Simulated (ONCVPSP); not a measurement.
**Logarithmic derivatives: hafnium, ONCV**

```json
{
 "Element": "Hf",
 "Generator": "ONCVPSP 4.0.1",
 "Type": "optimised norm-conserving Vanderbilt (ONCV)",
 "Functional": "PW91",
 "Relativity": "scalar-relativistic",
 "Frozen core": "[Kr] 4d10 4f14",
 "Valence charge": "12",
 "Reference configuration": "5s2 5p6 5d2 6s2",
 "Partial waves": "5s+6s: rc 2.20 bohr, ncon 5, nbas 8, qcut 6.8 1/bohr, 2 projectors; 5p: rc 1.60 bohr, ncon 4, nbas 8, qcut 8.3 1/bohr, 2 projectors, debl 0.5 Ha; 5d: rc 3.20 bohr, ncon 4, nbas 9, qcut 5.7 1/bohr, 2 projectors, debl 1.7 Ha",
 "Local potential": "polynomial inside 1.35 bohr (lpopt 5, dvloc0 4 Ha)",
 "Core correction": "none"
}
```

In the p channel the program set the typed energies aside and used -1.309, 0.250 Ha.

The phase is arctan(r·R′/R) of the radial function R(r), unwrapped; energies in Ha, scanned from -4 to 5 Ha. A pole is an energy at which the radial function vanishes at the test radius. The pseudo phase is shifted by a multiple of π to meet the all-electron one at the reference energy, and phase errors are pseudo minus all-electron; the curves can meet again beyond the range given. Levels narrower than the energy grid can be missing from the lists of poles.

Q: For each channel, where are the poles, and over which energies does the pseudopotential scatter like the atom?

A:

```
channel  radius (bohr)  reference energy (Ha)  poles, all-electron  poles, pseudo  unbroken range about the reference energy with phases within 0.05 rad  phase error 1 Ha above the reference energy (rad)
      s           2.24                  -0.19          -2.38, 2.66    -2.38, 2.63                                                              below 4.4                                             -0.000
      p           1.63                  -1.31                 0.08           0.08                                                        the whole range                                             +0.000
      d           3.24                  -0.10           0.07, 2.03     0.07, 2.04                                                              below 3.1                                             +0.005
```

Phases in the d channel:

```tsv
E (Ha)	all-electron	pseudo
-3.98	1.447	1.447
-3.74	1.443	1.443
-3.50	1.438	1.438
-3.26	1.432	1.432
-3.02	1.426	1.426
-2.78	1.419	1.419
-2.54	1.411	1.411
-2.30	1.401	1.401
-2.06	1.389	1.389
-1.82	1.375	1.375
-1.58	1.356	1.356
-1.34	1.332	1.332
-1.10	1.298	1.298
-0.86	1.244	1.244
-0.62	1.140	1.141
-0.38	0.820	0.821
-0.14	-0.931	-0.931
0.10	-1.605	-1.604
0.34	-1.860	-1.859
0.58	-2.306	-2.299
0.82	-3.635	-3.626
1.06	-4.311	-4.309
1.30	-4.509	-4.508
1.54	-4.603	-4.603
1.78	-4.664	-4.663
2.02	-4.710	-4.710
2.26	-4.753	-4.752
2.50	-4.800	-4.797
2.74	-4.865	-4.856
2.98	-4.982	-4.955
3.22	-5.332	-5.198
3.46	-6.828	-6.266
3.70	-7.493	-7.351
3.94	-7.655	-7.595
4.18	-7.727	-7.690
4.42	-7.769	-7.741
4.66	-7.799	-7.775
4.90	-7.822	-7.801
```

The ONCVPSP run behind this took 4.7 s of wall time on one thread (processor not recorded).
